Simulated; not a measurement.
**Reading a saddle point**

A first-order saddle point of CH2BrClF (charge -1), singlet, PBE0-D4/def2-TZVPD, with one imaginary mode of 366i cm⁻¹:

```
atom    x (Å)    y (Å)    z (Å)
 Cl1  -1.0394  -2.1062   0.4145
  C2  -0.0097   0.0130  -0.0670
  F3  -0.2995   0.0641  -1.3411
 Br4   1.1967   2.1319   0.1608
  H5   0.8921  -0.4942   0.2130
  H6  -0.7403   0.3915   0.6198
```

Basis: def2-TZVPPD and def2-QZVPPD; cores frozen in the correlated methods. Filled d shells of the heavier atoms are correlated. The def2 sets are not built for correlating such inner shells, so the correlated values are less sure here. Extrapolation: Hartree–Fock as exp(−7.88 √X), correlation as X^−2.97.

(1) Which contacts change along the imaginary mode, and what lies on either side? (A judgement: the text doesn't fix the answer.)

(2) Which side is lower, and how far does the saddle lie above each? (An estimate is asked for; the value comes from the calculation.)

The T1 diagnostic stays at or below 0.015. The start structure is not quite a true minimum (one mode of 49i cm⁻¹). The end structure is not quite a true minimum (one mode of 62i cm⁻¹).

## Answers

(1) The calculation gives: The step is [CH₂ClF ([F][CH2][Cl]) + Br]⁻ → [CH₂BrF ([F][CH2][Br]) + Cl]⁻, with the molecules in contact on both sides. Shortening one way: C2–Br4; lengthening the same way: Cl1–C2.
```csv
pair,one side (Å),saddle (Å),other side (Å)
C2–Br4,3.41,2.45,1.97
Cl1–C2,1.79,2.40,3.18
```

(2) Computed: The side with Cl1–C2 short is lower by 0.340 eV; the saddle lies 0.834 eV above it and 0.495 eV above the other (CCSD(T) at an estimated basis limit (MP2 extrapolated from triple and quadruple zeta, plus CCSD(T) − MP2 in triple zeta); electronic energies).

Labels in which every atom is bracketed show which atoms are joined, not bond orders.

For scale, one of the runs: CCSD(T)/def2-TZVPPD, 219 basis functions, launched by `dft run in.yaml --threads 4 --pin off --events-out ev --progress --plain --max-ram 9574MiB`. Time: 94 s of wall clock on 4 CPU threads of a Oxide Virtual Turin-like; the host was shared. Peak host memory: 3.5 GiB.
